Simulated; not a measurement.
# Reading a saddle point

A first-order saddle point of SiHCl4, doublet, PBE0-D4/def2-TZVP, with one imaginary mode of 494i cm⁻¹:

Cl1  (-0.685, 0.140, 1.438)
Si2  (0.292, -0.058, -0.610)
Cl3  (1.527, -1.670, -0.605)
Cl4  (-1.153, -0.304, -2.015)
Cl5  (1.358, 1.624, -1.006)
H6  (-1.339, 0.268, 2.798)
(Å)

Program: an electronic-structure code. Basis: def2-TZVPP and def2-QZVPP. Cores are frozen in the correlated methods; orbitals are unrestricted. Extrapolation: Hartree–Fock as exp(−7.88 √X), correlation as X^−2.97.

(1) Which contacts change along the imaginary mode, and what lies on either side? (Judge from chemistry; the calculation decides.)

(2) Which side is lower, and how far does the saddle lie above each? (An estimate is asked for; the value comes from the calculation.)

T1 diagnostic: at most 0.014. ⟨S²⟩ of the unrestricted Hartree–Fock references: 0.75 to 0.80 (a pure state has 0.75). The unrestricted reference is spin-contaminated, which hurts MP2 most.

## Answers

(1) By the calculation: The step is SiCl₄ ([Cl][Si]([Cl])([Cl])[Cl]) + H → SiCl₃ ([Cl][Si]([Cl])[Cl]) + HCl, with the molecules in contact on both sides. Shortening one way: Cl1–H6; lengthening the same way: Cl1–Si2.
| pair | one side (Å) | saddle (Å) | other side (Å) |
| --- | --- | --- | --- |
| Cl1–H6 | 3.53 | 1.51 | 1.28 |
| Cl1–Si2 | 2.02 | 2.28 | 3.71 |

(2) By the calculation: The side with Cl1–Si2 short is lower by 16.3 kJ/mol; the saddle lies 84.2 kJ/mol above it and 67.9 kJ/mol above the other (CCSD(T) at an estimated basis limit (MP2 extrapolated from triple and quadruple zeta, plus CCSD(T) − MP2 in triple zeta); electronic energies).

Radical steps of this kind take place in plasma deposition and etching.

Labels in which every atom is bracketed show which atoms are joined, not bond orders.

For scale, one of the runs: CCSD(T)/def2-TZVPP, 224 basis functions, launched by `dft run in.yaml --threads 8 --pin off --events-out ev --progress --plain --max-ram 19148MiB`. Hardware: 8 CPU threads of an Arm Neoverse V2, shared host. Wall time 3.5 min; peak host memory 8.4 GiB.
